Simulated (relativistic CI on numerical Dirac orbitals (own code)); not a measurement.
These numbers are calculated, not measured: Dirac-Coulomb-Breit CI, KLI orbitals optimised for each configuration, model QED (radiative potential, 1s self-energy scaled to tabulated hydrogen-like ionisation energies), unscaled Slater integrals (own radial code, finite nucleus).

CI space (outside the closed core 1s2): 2s, 2p, 3s, 3p, 3d, 4s, 4p, 4d, 4f, 5s, 5p, 5d, 5f, 5g, 6s, 6p, 6d. Levels of other configurations are missing.

At this charge energies of transitions that change n are usually good to better than 1 %, and those within a shell (Δn = 0) to a few per cent.

Outline of the computed level scheme of Rf CII. Lowest level of each configuration: 2s 2S_1/2 at 0.0 eV; 2p 2P°_1/2 at 332.3 eV; 3s 2S_1/2 at 25914.9 eV; 3p 2P°_1/2 at 25995.2 eV; 3d 2D_3/2 at 28334.9 eV; 4s 2S_1/2 at 34586.3 eV; 4p 2P°_1/2 at 34617.0 eV; 4d 2D_3/2 at 35588.1 eV; 4f 2F°_5/2 at 35816.7 eV.

Some strong electric-dipole decays among the lowest 15 levels: 3d 2D_3/2 → 2p 2P°_1/2 (7.3e+15 s⁻¹); 3d 2D_5/2 → 2p 2P°_3/2 (6.8e+15 s⁻¹); 3p 2P°_1/2 → 2s 2S_1/2 (4.0e+15 s⁻¹); 4d 2D_3/2 → 2p 2P°_1/2 (2.8e+15 s⁻¹); 4d 2D_5/2 → 2p 2P°_3/2 (2.2e+15 s⁻¹); 4p 2P°_1/2 → 2s 2S_1/2 (1.6e+15 s⁻¹); 3s 2S_1/2 → 2p 2P°_3/2 (1.6e+15 s⁻¹); 4f 2F°_5/2 → 3d 2D_3/2 (1.5e+15 s⁻¹).

Run time: the run behind this took 1.1 s of wall time on one thread (processor not recorded).
